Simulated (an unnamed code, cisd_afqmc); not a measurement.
System: BeO, charge 0, singlet. BeO (SMILES [O]=[Be]).
B3LYP-D3(BJ)/def2-TZVP minimum from the unnamed code:
```
Be
O 1 1.3266
```
Charge 0, spin multiplicity 1.

Total energies in def2-TZVPP, 8 correlated electrons, 2 frozen orbitals. Open shells are spin-unrestricted; no spin-orbit coupling. Cores are frozen in correlated methods. No relativity. The Monte Carlo rows (phaseless AFQMC, CISD trial, step 0.005/hartree) carry one-sigma bars that omit the constraint's bias. Outlying blocks are dropped, and bars are widened where a walk drifts. Over all cases where full CI ran beside it in this data, AFQMC minus full CI had a median of +0.1 mEh and passed +0.4 mEh in a tenth of the cases. The T1 diagnostic of singlet BeO is 0.043 at CCSD in this basis.

| method | program | energy (Eh) | minus CCSDTQ (mEh) |
|---|---|---|---|
| HF | unnamed code | -89.44294 | 300.51 |
| MP2 | unnamed code | -89.73586 | 7.59 |
| CCSD | unnamed code | -89.72730 | 16.16 |
| CCSD(T) | unnamed code | -89.74196 | 1.49 |
| CCSDT(Q) | unnamed code | -89.74421 | -0.76 |
| CCSDTQ | unnamed code | -89.74345 | 0.00 |
| AFQMC/CISD | cisd_afqmc | -89.7424 ± 0.0004 | 1.0 ± 0.4 |

Rough core times of the unnamed code's runs on a shared machine: CCSD(T) under 20 s, CCSDT(Q) 30 s, CCSDTQ 10 min.
